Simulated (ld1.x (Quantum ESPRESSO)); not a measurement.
**Np (Z = 93): excitation energies, all-electron against TM**

| Property | Result |
| --- | --- |
| Element | neptunium |
| Generator | ld1.x (Quantum ESPRESSO) 7.5 |
| Type | norm-conserving Troullier–Martins (Kleinman–Bylander form) |
| Functional | PBE |
| Relativity | scalar-relativistic |
| Frozen core | [Xe] 4f14 5d10 6s2 |
| Valence charge | 13 |
| Reference configuration | 5f3.5 6p6 6d1.5 7s2 7p0 |
| Partial waves | 6p (bound): rc 1.60 bohr; 6d (bound): rc 4.00 bohr; 5f (bound): rc 1.05 bohr; 7s (bound): rc 3.15 bohr |
| Local potential | the s channel |
| Core correction | a·sin(br)/r model core inside 0.65 bohr |

Energies are relative to the spin-unpolarised reference configuration 5f3.5 6p6 6d1.5 7s2 7p0; without spin polarisation the order of configurations can differ from experiment. Not all tests gave a result: 1 of 7 tests not solved or not reliable. The frozen-core shift is the all-electron ΔE with the core orbitals held at their reference shape minus the fully relaxed ΔE.

Q: Give the all-electron excitation energy and the error of the potential for: 5f4 6p6 6d1 7s1 7p0; 5f4 6p6 6d1 7s0 7p0; 5f4 6p6 6d2 7s1 7p0; 5f4 6p5 6d1 7s2 7p0; 5f4 6p6 6d1 7s1 7p1; 5f4 6p6 6d2 7s0 7p0.

A:

```json
{"valence configuration": "5f4 6p6 6d1 7s1 7p0", "charge": "+1", "ΔE all-electron (eV)": "5.497", "error AE − PS (meV)": "-179", "frozen-core shift (meV)": "+55"}
{"valence configuration": "5f4 6p6 6d1 7s0 7p0", "charge": "+2", "ΔE all-electron (eV)": "17.751", "error AE − PS (meV)": "-257", "frozen-core shift (meV)": "+62"}
{"valence configuration": "5f4 6p6 6d2 7s1 7p0", "charge": "0", "ΔE all-electron (eV)": "0.787", "error AE − PS (meV)": "-194", "frozen-core shift (meV)": "+53"}
{"valence configuration": "5f4 6p5 6d1 7s2 7p0", "charge": "+1", "ΔE all-electron (eV)": "27.102", "error AE − PS (meV)": "-115", "frozen-core shift (meV)": "+76"}
{"valence configuration": "5f4 6p6 6d1 7s1 7p1", "charge": "0", "ΔE all-electron (eV)": "1.957", "error AE − PS (meV)": "-433", "frozen-core shift (meV)": "n/a"}
{"valence configuration": "5f4 6p6 6d2 7s0 7p0", "charge": "+1", "ΔE all-electron (eV)": "7.146", "error AE − PS (meV)": "-268", "frozen-core shift (meV)": "+59"}
```

Levels in the configuration 5f4 6p6 6d1 7s1 7p0:

```
level  all-electron (eV)  pseudo (eV)
   5f            -10.417       -9.899
   6p            -30.166      -29.973
   6d             -7.895       -7.874
   7s             -9.445       -9.500
```

Time and hardware: the calculation behind this took 3.7 s of wall time on one thread (processor not recorded).
